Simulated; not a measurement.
Values are calculated unless marked as measured or tabulated.
Species: Mn IV. Configuration: [Ne] 3s1.75 3p6 3d4 4d0.25 (fractional occupations, a model configuration). Code: a radial shooting solver on a logarithmic mesh with Libxc functionals. Model: scalar-relativistic Kohn-Sham, PBE, spin-unpolarised, spherical densities, finite nucleus; Fermi nuclear charge, rms radius 3.7057 fm.

Normalised radial functions P(r) = r R(r), r in bohr:

r             1s       3p      3d
0.004009  0.9279   0.0030  0.0000
0.005263  1.1750   0.0050  0.0000
0.006963  1.4831   0.0085  0.0000
0.00914   1.8353   0.0141  0.0001
0.012     2.2330   0.0232  0.0002
0.01587   2.6700   0.0383  0.0005
0.02083   3.0837   0.0615  0.0011
0.02735   3.4280   0.0971  0.0023
0.03618   3.6280   0.1516  0.0050
0.0475    3.5872   0.2259  0.0104
0.06234   3.2563   0.3225  0.0209
0.08249   2.6233   0.4379  0.0417
0.1083    1.8350   0.5434  0.0786
0.1421    1.0627   0.6007  0.1413
0.188     0.4683   0.5474  0.2437
0.2468    0.1526   0.3299  0.3863
0.324     0.0328  -0.0609  0.5655
0.4286    0.0038  -0.5624  0.7604
0.5626    0.0002  -0.9792  0.9130
0.7444    0.0000  -1.1504  0.9720
0.9771    0.0000  -1.0073  0.9015
1.283     0.0000  -0.6734  0.7231
1.697     0.0000  -0.3276  0.4845
2.228     0.0000  -0.1143  0.2669
2.924     0.0000  -0.0257  0.1118
3.869     0.0000  -0.0030  0.0309
5.078     0.0000  -0.0002  0.0054
6.665     0.0000  0.0000  0.0005
8.819     0.0000  0.0000  0.0000
11.58     0.0000  0.0000  0.0000

1s: eigenvalue -6470.8 eV, 0 radial nodes, <r> = 0.0609 bohr, 90 % of the charge inside 0.109 bohr. 3p: eigenvalue -93.384 eV, 1 radial node at r = 0.312 bohr, <r> = 0.884 bohr, 90 % of the charge inside 1.35 bohr. 3d: eigenvalue -44.050 eV, 0 radial nodes, <r> = 1.02 bohr, 90 % of the charge inside 1.71 bohr.

The calculation behind this took 0.07 s of wall time on one thread (processor not recorded).
